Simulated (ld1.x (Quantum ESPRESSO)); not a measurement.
# Building the RRKJ potential for bismuth (Bi) (LDA (PZ), scalar-relativistic).

ld1.x (Quantum ESPRESSO) 7.5 was run on this input:

```
&input
   title='Bi', zed=83., rel=1, dft='PZ', iswitch=3,
   config='[Xe] 4f14 5d10 6s2 6p3 6d-2',
   nld=3, rlderiv=2.60, eminld=-3.0, emaxld=5.0, deld=0.02
 /
 &inputp
   pseudotype=2, tm=.false., lloc=2,
   nlcc=.true., new_core_ps=.true.,
   file_pseudopw='Bi.UPF', file_wfcaegen='ae.wfc', file_wfcncgen='nc.wfc', file_beta='beta', file_chi='chi'
 /
3
6S  1  0   2.00   0.00  1.40  1.40  0.0
6P  2  1   3.00   0.00  2.40  2.40  0.0
6D  3  2  -2.00   0.45  2.05  2.05  0.0
 &test
   configts(1)='6s2 6p3'
 /
```

Command:

```bash
ld1.x < Bi.in > Bi.out
```

Output (shortened: banner, matrices, multipoles, cross overlaps and the repeated all-electron block are left out):

```
[... start of the log left out ...]
     s(3S/3S) =  1.000000  <r> =   0.1717  <r2> =    0.0337  r(max) =   0.1582
     s(3P/3P) =  1.000000  <r> =   0.1738  <r2> =    0.0350  r(max) =   0.1582
     s(4S/4S) =  1.000000  <r> =   0.3773  <r2> =    0.1606  r(max) =   0.3565
     s(4P/4P) =  1.000000  <r> =   0.4029  <r2> =    0.1844  r(max) =   0.3748
     s(3D/3D) =  1.000000  <r> =   0.1575  <r2> =    0.0290  r(max) =   0.1295
     s(5S/5S) =  1.000000  <r> =   0.8299  <r2> =    0.7716  r(max) =   0.7739
     s(5P/5P) =  1.000000  <r> =   0.9475  <r2> =    1.0123  r(max) =   0.8553
     s(4D/4D) =  1.000000  <r> =   0.4227  <r2> =    0.2062  r(max) =   0.3795
     s(4F/4F) =  1.000000  <r> =   0.4411  <r2> =    0.2322  r(max) =   0.3434
     s(5D/5D) =  1.000000  <r> =   1.2360  <r2> =    1.7707  r(max) =   1.0316
     s(6S/6S) =  1.000000  <r> =   2.1663  <r2> =    5.3160  r(max) =   1.8564
     s(6P/6P) =  1.000000  <r> =   3.0419  <r2> =   10.7260  r(max) =   2.4441

     ------------------------ End of All-electron run ------------------------

     --------------------- Generating NC pseudopotential ---------------------

      Generating local pot.: lloc=2, matching radius rcloc =   2.0500

      Computing core charge for nlcc:

       r > 1.77 : true rho core
      Core charge pseudized with two Bessel functions
      Integrated core pseudo-charge :  16.56
     Message from routine compute phi:
     negative determinant

      ld=   1.568317 f2ae  2.710406 faenor  0.113421
           0        1284        1283   100.09896956411470

 %%%%%%%%%%%%%%%%%%%%%%%%%%%%%%%%%%%%%%%%%%%%%%%%%%%%%%%%%%%%%%%%%%%%%%%%%%%%%%
     Error in routine compute_chi (1):
     n is too large
 %%%%%%%%%%%%%%%%%%%%%%%%%%%%%%%%%%%%%%%%%%%%%%%%%%%%%%%%%%%%%%%%%%%%%%%%%%%%%%

     stopping ...
```

The run stopped because the Bessel-function wave could not be built (negative determinant in compute_phi), and the routine for χ then failed on it.

The run took about 0.15 s on one core of a shared server CPU.
